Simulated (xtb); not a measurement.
C5H13O2Si (SMILES [CH2][SiH](OCC)OCC), doublet, at a GFN2-xTB geometry. Base run: GFN2-xTB in xtb 6.7.1.

xtb was given this input:
```
$ xtb mol.xyz --gfn 2 --uhf 1 --json

# file mol.xyz
21

C     -0.53608428     1.59741379    -1.87181813
Si    -0.11736644     0.93842841    -0.19522785
O     -1.02666715    -0.32203766     0.28778781
C     -2.41092301    -0.38594724     0.47464053
C     -2.77010341    -1.68109296     1.18858523
O      1.39656078     0.40061828    -0.35698788
C      2.18225323    -0.31463439     0.55532344
C      3.41189024    -0.86119726    -0.15467503
H     -1.55459834     1.74297786    -2.18475740
H      0.20253785     1.99901246    -2.53971618
H     -0.21631307     1.97910820     0.84676853
H     -2.74746741     0.47723964     1.06235511
H     -2.90876859    -0.34147202    -0.50223419
H     -2.43112153    -2.53190431     0.60340964
H     -2.28593384    -1.71538195     2.16122715
H     -3.84634796    -1.74637247     1.32358646
H      1.59647846    -1.13416246     0.98600211
H      2.48284490     0.35561608     1.37104260
H      3.98671879    -0.04329834    -0.58115987
H      3.10858626    -1.52598692    -0.95896810
H      4.03516911    -1.40927045     0.54689807
```

Each row names what was changed in the base input (with any setting that the change needs).

```csv
change,ΔE vs base (kcal/mol),dipole (D),G_solv (kcal/mol),SCF cycles
base,0.000,1.23,-,12
etemp = 10000,-21.84,2.64,-,13
acc = 30,0.000,1.23,-,9
etemp = 3000,-0.534,1.33,-,12
alpb = dmso,-8.12,1.25,-8.35,12
gbsa = chcl3,-7.93,1.32,-8.19,12
alpb = dmf,-8.42,1.25,-8.59,12
acc = 1000,0.003,1.23,-,7
etemp = 5000,-3.27,1.67,-,13
```

ALPB and GBSA are two models with their own fitted parameters for each solvent, which aren't always the measured dielectric constant.
